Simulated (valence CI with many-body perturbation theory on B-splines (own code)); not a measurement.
## Forbidden lines of Pa XIX

Method: relativistic CI+MBPT: five valence electrons over a frozen Dirac-Fock core [Xe] 4f14, radial functions for each j: 7 s, 7 p, 8 d, 6 f, 4 g, 1 h, with the one-electron correlation potential Σ1, the two-electron term Σ2, the three-electron term Σ3, Breit, model QED; selected CI, second order for the rest, scaled by the run's own slope (own B-spline code, finite nucleus).

No measured spectrum was set against this ion. As an estimate, terms of the open shell hold to 2 to 4 % of their energy, and close levels can change places. Among the levels kept, up to 720 cm⁻¹ of a level comes from second order outside the variational space, and about a tenth of that is noise between levels of different J, which matters for small intervals. Excitations out of the core, of the other parity, are not computed and may begin above about 72.9 eV (a cautious bound); beyond it only levels of the ground parity were kept, without lifetimes.

Lines 51 to 100 of 120 in falling wavelength, among levels below 588350 cm⁻¹, chosen from the decays that carry over 1 % of a level's rate. Wavelengths and rates use the calculated energies, so an error of 3000 cm⁻¹ moves a line at 139.8 nm by 4.2 % and its rate by three times that or more. Electric multipoles are in the length gauge, E1 and E2 with the static RPA response of the core. S is in atomic units (e²a₀⁴ for E2 and M2, e²a₀⁶ for E3), for M1 in squared Bohr magnetons. Weak lines are less certain than strong ones. Lines between different terms over intervals too small for the method are left out, as are lines whose strength nearly cancels.

Levels are named by their leading jj configuration (3d3/2^4 stands for four electrons in 3d with j = 3/2), which in mixed levels can hold well under half, so a name can repeat and another be missing. Letters in brackets count levels of one name in rising energy.

```tsv
λ vac (nm)	Upper	Lower	Type	A (s⁻¹)	S (a.u.)
139.8	(5d3/2 5d5/2^4) J=5/2 [a]	(5d3/2^2 5d5/2^3) J=7/2 [a]	M1	4.27e+03	2.60e+00
139.3	(5d3/2^3 5d5/2^2) J=7/2 [a]	(5d3/2^4 5d5/2) J=5/2	M1	2.85e+03	2.28e+00
138.9	(5d3/2^2 5d5/2^3) J=5/2 [a]	(5d3/2^3 5d5/2^2) J=5/2 [a]	M1	1.24e+04	7.37e+00
138.1	(5d3/2^2 5d5/2^3) J=13/2	(5d3/2^3 5d5/2^2) J=11/2	M1	1.02e+03	1.40e+00
135.4	(5d3/2^3 5d5/2^2) J=3/2 [a]	(5d3/2^4 5d5/2) J=5/2	M1	7.47e+03	2.75e+00
132.7	(5d3/2^2 5d5/2^3) J=3/2 [a]	(5d3/2^3 5d5/2^2) J=3/2 [a]	M1	6.44e+03	2.23e+00
131.5	(5d3/2 5d5/2^4) J=3/2 [a]	(5d3/2^2 5d5/2^3) J=5/2 [b]	M1	2.59e+03	8.73e-01
129.6	(5d3/2^2 5d5/2^3) J=5/2 [b]	(5d3/2^3 5d5/2^2) J=3/2 [a]	M1	1.08e+03	5.21e-01
128.4	(5d3/2 5d5/2^4) J=3/2 [a]	(5d3/2^2 5d5/2^3) J=3/2 [a]	M1	8.02e+03	2.52e+00
128.2	(5d3/2^2 5d5/2^3) J=7/2 [b]	(5d3/2^3 5d5/2^2) J=5/2 [b]	M1	1.30e+02	8.09e-02
126.2	(5d3/2^2 5d5/2^3) J=3/2 [b]	(5d3/2^3 5d5/2^2) J=1/2	M1	7.62e+02	2.27e-01
126.1	(5d3/2^2 5d5/2^3) J=5/2 [b]	(5d3/2^3 5d5/2^2) J=7/2 [a]	M1	2.25e+03	1.01e+00
125.9	(5d3/2^2 5d5/2^3) J=9/2 [b]	(5d3/2^3 5d5/2^2) J=9/2	M1	5.72e+03	4.24e+00
125.2	(5d3/2^2 5d5/2^3) J=5/2 [c]	(5d3/2^3 5d5/2^2) J=5/2 [b]	M1	1.64e+02	7.14e-02
123.6	(5d3/2 5d5/2^4) J=7/2 [a]	(5d3/2^2 5d5/2^3) J=9/2 [a]	M1	5.65e+03	3.17e+00
122.1	(5d3/2^2 5d5/2^3) J=7/2 [b]	(5d3/2^3 5d5/2^2) J=9/2	M1	1.51e+03	8.16e-01
121.5	(5d3/2 5d5/2^4) J=3/2 [a]	(5d3/2^2 5d5/2^3) J=1/2 [a]	M1	6.58e+03	1.75e+00
121.3	(5d3/2^3 5d5/2^2) J=9/2	(5d3/2^4 5d5/2) J=5/2	E2	3.50e+00	8.19e-02
120.7	(5d3/2^2 5d5/2^3) J=7/2 [c]	(5d3/2^3 5d5/2^2) J=7/2 [b]	M1	2.20e+03	1.15e+00
120.6	(5d3/2^2 5d5/2^3) J=3/2 [b]	(5d3/2^3 5d5/2^2) J=5/2 [b]	M1	1.40e+03	3.64e-01
119.6	(5d3/2 5d5/2^4) J=5/2 [a]	(5d3/2^2 5d5/2^3) J=5/2 [a]	M1	1.50e+04	5.72e+00
119.0	(5d3/2^2 5d5/2^3) J=7/2 [a]	(5d3/2^3 5d5/2^2) J=5/2 [a]	M1	1.57e+03	7.86e-01
117.1	(5d3/2^2 5d5/2^3) J=9/2 [b]	(5d3/2^3 5d5/2^2) J=11/2	M1	1.90e+03	1.13e+00
116.1	(5d3/2 5d5/2^4) J=11/2	(5d3/2^2 5d5/2^3) J=9/2 [a]	M1	2.45e+03	1.71e+00
115.8	(5d3/2^3 5d5/2^2) J=5/2 [b]	(5d3/2^4 5d5/2) J=5/2	M1	9.76e+01	3.37e-02
115.8	(5d3/2^3 5d5/2^2) J=5/2 [b]	(5d3/2^4 5d5/2) J=5/2	E2	2.18e+01	2.43e-01
115.5	(5d3/2^2 5d5/2^3) J=1/2 [b]	(5d3/2^3 5d5/2^2) J=1/2	M1	3.06e+03	3.50e-01
115.3	(5d3/2 5d5/2^4) J=7/2 [a]	(5d3/2^2 5d5/2^3) J=7/2 [a]	M1	4.97e+03	2.26e+00
112.9	(5d3/2 5d5/2^4) J=11/2	(5d3/2^2 5d5/2^3) J=11/2	M1	8.23e+03	5.27e+00
111.1	(5d3/2^3 5d5/2^2) J=1/2	(5d3/2^4 5d5/2) J=5/2	E2	8.96e+00	2.70e-02
111.0	(5d3/2^2 5d5/2^3) J=9/2 [b]	(5d3/2^3 5d5/2^2) J=7/2 [a]	M1	1.79e+03	9.06e-01
110.6	(5d3/2^2 5d5/2^3) J=3/2 [c]	(5d3/2^2 5d5/2^3) J=5/2 [a]	M1	7.22e+01	1.45e-02
109.0	(5d3/2^2 5d5/2^3) J=7/2 [c]	(5d3/2^3 5d5/2^2) J=5/2 [b]	M1	1.14e+03	4.37e-01
108.3	(5d3/2^2 5d5/2^3) J=5/2 [c]	(5d3/2^3 5d5/2^2) J=3/2 [a]	M1	1.58e+03	4.47e-01
108.0	(5d3/2^2 5d5/2^3) J=7/2 [b]	(5d3/2^3 5d5/2^2) J=7/2 [a]	M1	9.81e+01	3.67e-02
105.9	(5d3/2^2 5d5/2^3) J=5/2 [c]	(5d3/2^3 5d5/2^2) J=7/2 [a]	M1	4.04e+03	1.07e+00
105.0	(5d3/2^3 5d5/2^2) J=7/2 [b]	(5d3/2^4 5d5/2) J=5/2	M1	1.82e+02	6.27e-02
104.8	(5d3/2^2 5d5/2^3) J=3/2 [b]	(5d3/2^3 5d5/2^2) J=3/2 [a]	M1	1.51e+03	2.59e-01
104.6	(5d3/2^2 5d5/2^3) J=7/2 [c]	(5d3/2^3 5d5/2^2) J=9/2	M1	2.33e+03	7.90e-01
104.5	(5d3/2^2 5d5/2^3) J=5/2 [d]	(5d3/2^2 5d5/2^3) J=5/2 [a]	M1	2.94e+03	7.46e-01
104.3	(5d3/2^2 5d5/2^3) J=9/2 [c]	(5d3/2^3 5d5/2^2) J=7/2 [b]	M1	2.31e+03	9.75e-01
104.3	(5d3/2^2 5d5/2^3) J=3/2 [c]	(5d3/2^3 5d5/2^2) J=3/2 [b]	M1	1.28e+03	2.15e-01
102.1	(5d3/2^2 5d5/2^3) J=3/2 [a]	(5d3/2^3 5d5/2^2) J=5/2 [a]	M1	4.87e+03	7.70e-01
101.2	(5d3/2 5d5/2^4) J=7/2 [a]	(5d3/2^2 5d5/2^3) J=5/2 [a]	M1	6.74e+02	2.07e-01
98.84	(5d3/2^2 5d5/2^3) J=5/2 [d]	(5d3/2^3 5d5/2^2) J=3/2 [b]	M1	1.98e+03	4.26e-01
97.31	(5d3/2^2 5d5/2^3) J=1/2 [b]	(5d3/2^3 5d5/2^2) J=3/2 [a]	M1	5.08e+03	3.47e-01
96.34	(5d3/2 5d5/2^4) J=3/2 [a]	(5d3/2^2 5d5/2^3) J=5/2 [a]	M1	1.90e+03	2.51e-01
88.46	(5d3/2^2 5d5/2^3) J=7/2 [b]	(5d3/2^3 5d5/2^2) J=5/2 [a]	M1	3.92e+01	8.05e-03
87.30	(5d3/2^2 5d5/2^3) J=9/2 [c]	(5d3/2^3 5d5/2^2) J=11/2	M1	6.51e+02	1.61e-01
87.02	(5d3/2^2 5d5/2^3) J=5/2 [c]	(5d3/2^3 5d5/2^2) J=5/2 [a]	M1	1.11e+02	1.62e-02
```

Cost: the calculation behind this took 24 min on one thread of Intel Xeon at 2.3 GHz. The host was shared with other jobs.
